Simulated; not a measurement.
Dispersion coefficients C6 (hartree bohr^6) between ground-configuration atoms and ions, from the Casimir-Polder integral (3/pi) of alpha_A(iw) alpha_B(iw). All-electron calculation, scalar-relativistic Kohn-Sham, LB94 model potential, spin-polarised, spherical densities, finite nucleus; open shells are filled with parallel spins first (spin-orbit coupling, left out, can overturn this in heavy ions); Fermi nuclear charge, rms radius of each element as measured or else 0.836 A^(1/3) + 0.57 fm. Program: a radial shooting solver on a logarithmic mesh with Libxc functionals. Response by self-consistent Sternheimer equations with the Hartree and adiabatic LDA kernel, the relativistic mass of each level held fixed and spin-orbit coupling left out. For heavy and open-shell atoms this level of theory can miss by tens of per cent.

C6,Eu3+,Cf2+,Bk3+,Es3+,Ga,Tl+,Be3+
Eu3+,33.85,,,,,,
Cf2+,50.63,76.17,,,,,
Bk3+,43.77,65.51,56.63,,,,
Es3+,41.13,61.47,53.25,50.12,,,
Ga,80.90,128.1,105.0,96.53,313.6,,
Tl+,65.01,99.12,84.04,78.31,188.4,134.7,
Be3+,0.1899,0.2791,0.2491,0.2393,0.3273,0.3188,0.001690

Static polarisabilities (bohr^3): Eu3+ ([Xe] 4f6) 5.931, Cf2+ ([Rn] 5f10) 10.49, Bk3+ ([Rn] 5f8) 7.878, Es3+ ([Rn] 5f10) 7.066, Ga ([Ar] 3d10 4s2 4p1) 42.20, Tl+ ([Hg]) 17.16, Be3+ (1s1) 0.01837. The combination rule 2 Ca Cb / ((alpha_b/alpha_a) Ca + (alpha_a/alpha_b) Cb) gives 0.2638 for Be3+-Ga, against 0.3273 from the integral.

Cost: 7 timed runs behind this needed 0.08 to 2.4 s of wall time each (median 2 s), on one thread (processor not recorded).
